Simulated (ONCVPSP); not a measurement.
## What one change does to a pseudopotential (thorium, ONCV)

- Element: thorium
- Generator: ONCVPSP 4.0.1
- Type: optimised norm-conserving Vanderbilt (ONCV)
- Functional: LDA (Perdew-Wang 92)
- Relativity: scalar-relativistic
- Frozen core: [Xe] 4f14 5d10
- Valence charge: 12
- Reference configuration: 6s2 6p6 6d2 7s1 (charge +1)
- Partial waves: 6s+7s: rc 2.50 bohr, ncon 3, nbas 7, qcut 4.8 1/bohr, 2 projectors; 6p: rc 1.75 bohr, ncon 4, nbas 9, qcut 3.8 1/bohr, 1 projector; 6d: rc 3.80 bohr, ncon 4, nbas 8, qcut 3.6 1/bohr, 2 projectors, debl 0.8 Ha; f scattering state at 0.23 Ha: rc 3.65 bohr, ncon 4, nbas 8, qcut 3.5 1/bohr, 2 projectors, debl 2.8 Ha
- Local potential: polynomial inside 1.75 bohr (lpopt 3, dvloc0 -1 Ha)
- Core correction: none

In the f channel the program set the typed energies aside and used -0.369, 2.431 Ha.

Change: local potential polynomial inside 1.75 bohr (lpopt 3, dvloc0 5.5 Ha).

Cutoffs: the cutoffs (Ha) at which the residual kinetic energy of the hardest occupied pseudo-wave falls to 1 and 0.1 mHa per electron; they do not see the model core or the augmentation charge, which bear on the density cutoff. Errors are all-electron minus pseudo energies relative to the spin-unpolarised reference configuration.

Task: What does the change do?

Result: The potential gets neither clearly harder nor softer (54 Ha and 87 Ha → 54 Ha and 87 Ha); the lowest positive-energy flag moves from s at 37.7 eV to none; of the 4 tests that both files solve, the error grows in 0 and shrinks in 1 by more than 15 % and 0.3 meV (median size 3.5 → 3.3 meV); the range in which the s phases agree widens (upper end 1.3 → 2.6); the range in which the p phases agree widens (upper end 0.2 → 1.7); neither file shows a bound ghost.

```tsv
quantity	base	changed
cutoff, loose	54 Ha	54 Ha
cutoff, tight	87 Ha	87 Ha
bound ghosts	none	none
GHOST(+) flags under 300 eV	s at 37.7 eV, f at 62.6 eV	none
error for 6s2 6p6 6d2 7s2, meV [ΔE -7.09 eV]	+1.2	+1.2
error for 6s2 6p6 6d2 7s0, meV [ΔE 12.47 eV]	-5.3	-5.5
error for 6s2 6p6 6d1 7s0, meV [ΔE 31.50 eV]	+1.6	+0.3
error for 5f1 6s2 6p6 6d2 7s0, meV [ΔE 1.10 eV]	+825	+825
s: phases at 2.55 bohr within 0.05 rad from the reference energy up to (Ha; the scan ends near 5)	1.3	2.6
p: phases at 1.78 bohr within 0.05 rad from the reference energy up to (Ha; the scan ends near 5)	0.2	1.7
d: phases at 3.85 bohr within 0.05 rad from the reference energy up to (Ha; the scan ends near 5)	2.3	2.4
f: phases at 3.71 bohr within 0.05 rad from the reference energy up to (Ha; the scan ends near 5)	-0.3	-0.4
```

Base: These tests converged, but a pseudo level misses the all-electron one widely, so the file describes the atom poorly there or has found another state: 5f1 6s2 6p6 6d2 7s0: 5f by 1.6 eV. Changed file: These tests converged, but a pseudo level misses the all-electron one widely, so the file describes the atom poorly there or has found another state: 5f1 6s2 6p6 6d2 7s0: 5f by 1.6 eV.

Run times: of two timed runs behind this, the shorter needed 9.9 s of wall time and the longer 11 s, on one thread (processor not recorded).
